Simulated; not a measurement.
Valence configurations of the nobelium ion No2+ (all share [Rn]). Calculated with a radial shooting solver on a logarithmic mesh with Libxc functionals: Dirac Kohn-Sham, PBE, spin-unpolarised, spherical densities, finite nucleus; open shells are shared between the two j in proportion to 2j + 1; Fermi nuclear charge, rms radius 5.9 fm (estimated from 0.836 A^(1/3) + 0.57 fm). Energies are relative to 5f14; eigenvalues in eV.

valence,E (eV),e(5f5/2),e(5f7/2),e(6d3/2),e(6d5/2),e(7p1/2)
5f14,0.000,-22.020,-19.677,-,-,-
5f13.5 7s0.5,2.814,-25.221,-22.822,-,-,-
5f13.5 6d0.5,4.265,-24.489,-22.091,-14.315,-13.421,-
5f13.5 7p0.5,5.786,-26.074,-23.673,-,-,-12.940
5f13 7s1,6.794,-28.562,-26.105,-,-,-
5f13 7p1,13.092,-30.244,-27.783,-,-,-14.055
5f12.5 7s1 7p0.5,15.307,-32.858,-30.342,-,-,-14.252
5f12 6d2,22.116,-32.045,-29.483,-16.736,-15.596,-
5f12 6d0.5 7s1 7p0.5,22.694,-35.481,-32.910,-19.095,-17.830,-14.572
5f11.5 6d2 7p0.5,32.331,-36.287,-33.666,-18.719,-17.439,-14.222

NIST lists [Rn] 5f14 as the ground configuration; this level of theory agrees among the configurations tried. The energies are those of spherical spin-averaged densities, not of single terms.

Timing: 10 timed runs behind this took 0.21 to 0.24 s of wall time each (median 0.22 s), on one thread (processor not recorded).
